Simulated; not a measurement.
Values are calculated unless marked as measured or tabulated.
Pa LXXV, 17 electrons, occupied as [Ne] 3s2 3p5.

Level of theory: non-relativistic Kohn-Sham, PBE, spin-polarised, spherical densities, point nucleus; open shells are filled with parallel spins first (spin-orbit coupling, left out, can overturn this in heavy ions); relativity is left out, which matters for an element this heavy (a radial shooting solver on a logarithmic mesh with Libxc functionals).

Energy parts (hartree):
total: -18323.0339
kinetic: 18322.2228
electron-nucleus: -38055.8338
Hartree: 1604.9508
exchange-correlation: -194.3737

Orbitals (lengths in bohr, moments of r in powers of bohr):
| orbital | occ. | eigenvalue (hartree) | <r^4> | <r> |
|---|---|---|---|---|
| 1s up | 1 | -3841.965 | 3.422e-07 | 0.01662 |
| 1s down | 1 | -3841.807 | 3.421e-07 | 0.01662 |
| 2s up | 1 | -848.7442 | 0.00005084 | 0.06885 |
| 2s down | 1 | -848.6375 | 0.00005080 | 0.06884 |
| 2p up | 3 | -830.8731 | 0.00003135 | 0.05804 |
| 2p down | 3 | -830.7141 | 0.00003134 | 0.05804 |
| 3s up | 1 | -349.5289 | 0.001265 | 0.1615 |
| 3s down | 1 | -349.1159 | 0.001267 | 0.1615 |
| 3p up | 3 | -342.4652 | 0.001057 | 0.1519 |
| 3p down | 2 | -342.0339 | 0.001059 | 0.1519 |
| 3d up | 0 | -331.4567 | 0.0006163 | 0.1300 |
| 3d down | 0 | -331.1074 | 0.0006162 | 0.1300 |
| 4s up | 0 | -189.0709 | 0.01313 | 0.2956 |
| 4s down | 0 | -188.9237 | 0.01315 | 0.2957 |

The highest occupied level is 3p down at -9307.2 eV. For comparison, the ionisation energy in NIST's Atomic Spectra Database is 9620 eV (theoretical). In exact Kohn-Sham theory the highest level is minus the ionisation energy, but local and semilocal functionals leave it too shallow, through self-interaction and a potential that decays too fast; potentials with the right tail come closer. The density falls to 0.001 e/bohr^3 at r = 0.48 bohr. Virial ratio -V/T = 2.00004. Spin moment in Bohr magnetons: 1. The electron density at the nucleus is 5.431e+05 e/bohr^3. Summed over all electrons, <r^2> = 0.2283 bohr^2, which gives a Langevin (diamagnetic) susceptibility term of -0.181 x 10^-6 cm^3/mol. The spin density at the nucleus is -3.76 e/bohr^3 (1s -12.56, 2s -0.64, 3s 9.45).

The calculation behind this needed 0.1 s on one thread (processor not recorded).
